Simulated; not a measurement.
Results of a calculation; reference values are marked as such.
Ionisation ladder of tantalum, from Ta66+ to Ta72+. Each ion is in the ground configuration listed by NIST, and IE = E(next ion) - E(this ion), with E = 0 for the bare nucleus. Code: a radial shooting solver on a logarithmic mesh with Libxc functionals. Model: scalar-relativistic Kohn-Sham, exchange-only LDA, spin-polarised, spherical densities, point nucleus; open shells are filled with parallel spins first (spin-orbit coupling, left out, can overturn this in heavy ions).

species  configuration  IE, Delta-SCF (eV)  <r> HOMO (bohr)  IE, NIST (eV)    kind  error (eV)
Ta66+     [He] 2s2 2p3             16597.1           0.0678          16150  theory      +447.1
Ta67+     [He] 2s2 2p2             16930.5           0.0675          17840  theory      -909.5
Ta68+     [He] 2s2 2p1             17257.5           0.0671          18250  theory      -992.5
Ta69+         [He] 2s2             18785.5           0.0756          18760  theory       +25.5
Ta70+         [He] 2s1             19114.8           0.0753        19088.5  theory       +26.3
Ta71+             [He]               77049           0.0186        76852.0  theory      +197.2
Ta72+              1s1               78445           0.0185        78394.6  theory       +50.2

Reference values: NIST Atomic Spectra Database (exp. = measured, semi-emp. = semi-empirical, theory = theoretical value adopted there). The ionisation energy per charge of the ion left behind rises most, in proportion, at Ta71+ ([He]), from 269.22 to 1070.1 eV. Open shells are spherical and high-spin; term and fine-structure splittings are not resolved. Spin-orbit splitting is averaged out at the scalar-relativistic level. Nuclear size, the Breit interaction and QED, all absent here, shift the 1s and 2s values of heavy ions.

Run times: 7 timed runs behind this took 0.02 to 0.07 s of wall time each (median 0.04 s), on one thread (processor not recorded).
